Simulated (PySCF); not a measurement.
**Highest orbital energy against ionisation energy along the halogens**

Calculated with PySCF 2.14, no spin-orbit coupling. Each cell gives −ε(HOMO) / ΔSCF in eV; NIST values include spin-orbit coupling, (s) semi-empirical, (t) theoretical.

| species | UHF | LDA | PBE | PBE0 | r2SCAN | NIST (lowest levels) |
| --- | --- | --- | --- | --- | --- | --- |
| F⁺ (aug-cc-pwCVTZ, non-relativistic) | 35.640 / 33.374 | 26.188 / 35.263 | 26.464 / 35.422 | 29.039 / 35.248 | 27.049 / 35.107 | 34.971 |
| Cl⁺ (aug-cc-pwCVTZ, non-relativistic) | 23.656 / 22.589 | 18.348 / 23.977 | 18.380 / 23.858 | 19.959 / 23.849 | 18.733 / 23.812 | 23.814 |
| Br⁺ (aug-cc-pwCVTZ-PP with ECP10MDF, ECP) | 21.096 / 20.234 | 16.565 / 21.579 | 16.469 / 21.314 | 17.880 / 21.338 | 16.863 / 21.416 | 21.591 |
| I⁺ (aug-cc-pwCVTZ-PP with ECP28MDF, ECP) | 18.393 / 17.671 | 14.706 / 19.029 | 14.551 / 18.724 | 15.759 / 18.739 | 14.850 / 18.753 | 19.131 |
| At⁺ (aug-cc-pwCVTZ-PP with ECP60MDF, ECP) | 17.315 / 16.649 | 13.966 / 18.070 | 13.767 / 17.733 | 14.898 / 17.733 | 14.018 / 17.680 | 17.88 ± 0.02 (s) |

How far is −ε(HOMO) from ΔSCF on average for each method, and why?

UHF 1.12 eV; LDA -5.63 eV; PBE -5.48 eV; PBE0 -3.87 eV; r2SCAN -5.05 eV. Hartree-Fock orbital energies lack relaxation and so exceed the ΔSCF value; semilocal functionals have convex E(N) from self-interaction, so their HOMO lies far too high; exact exchange moves hybrids part of the way back.
